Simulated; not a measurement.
Gas-phase electronic energies from the program, PBE0-D4/def2-TZVP geometries. CCSD(T)/CBS adds triple-zeta CCSD(T) − MP2 to the extrapolated MP2 energy (def2 sets, frozen cores). This one scheme is used for every species. DFT in def2-TZVPP. B3LYP here is the variant with VWN-RPA as its local correlation; programs differ in this. For Ga outer-core shells are correlated without core-valence functions, which leaves a few kJ/mol of doubt a bond. Scalar relativity is left out up to krypton. Each species was taken in one conformer, which may not be the lowest.

Reaction (ligand exchange at a Ga–O bond): `C[O][Ga]([NH2])[F]` + H–F → `[NH2][Ga]([F])[F]` + CH₃OH

Question: Is it downhill or uphill in electronic energy at CCSD(T)/CBS, and by how much? (An estimate is asked.)

Answer: The calculation gave: Downhill: ΔE = -22.7 kJ/mol.

Question: What do these levels give: PBE-D4, r2SCAN-D4, B2PLYP, PBE, r2SCAN, PBE0, B3LYP, SCS-MP2/def2-TZVPP, CCSD/def2-TZVPP, CCSD(T)/def2-TZVPP, HF/def2-QZVPP, SCS-MP2/def2-QZVPP? (An estimate is asked.)

Answer: Computed: PBE-D4 -28.8, r2SCAN-D4 -31.8, B2PLYP -32.2, PBE -33.3, r2SCAN -33.0, PBE0 -33.1, B3LYP -36.6, SCS-MP2/def2-TZVPP -27.7, CCSD/def2-TZVPP -28.0, CCSD(T)/def2-TZVPP -25.6, HF/def2-QZVPP -44.4, SCS-MP2/def2-QZVPP -26.9 kJ/mol.

Largest T1 diagnostic among the species: 0.014.

The D4 term adds +7.2 kJ/mol with B3LYP and +4.0 kJ/mol with PBE0; it sums over pairs of atoms, weighted by their polarisabilities, and B3LYP, whose exchange is more repulsive, gets the larger term. In def2-TZVPP, CCSD(T) changes the Hartree–Fock value by +17.3 kJ/mol (the triples alone add +2.3 kJ/mol) and MP2 changes it by +19.5 kJ/mol.

Wall-clock times of runs on species here (2 to 10 atoms): PBE-D4/def2-TZVPP single point (4 runs), 0.2 to 3.5 s each on 2 threads; r2SCAN-D4/def2-TZVPP single point (4 runs), 0.5 to 5.5 s each on 2 threads; PBE0-D4/def2-TZVP relaxation (4 runs), 0.76 to 27 s each on 2 threads, plus one NVIDIA H100 GPU for one of the runs; CCSD(T)/def2-QZVPP single point (2 runs), 0.75 to 87 s each on 2 threads. The processor was AMD EPYC 7R13 (where recorded). Some hosts and some GPUs were shared, and the program was a development build.
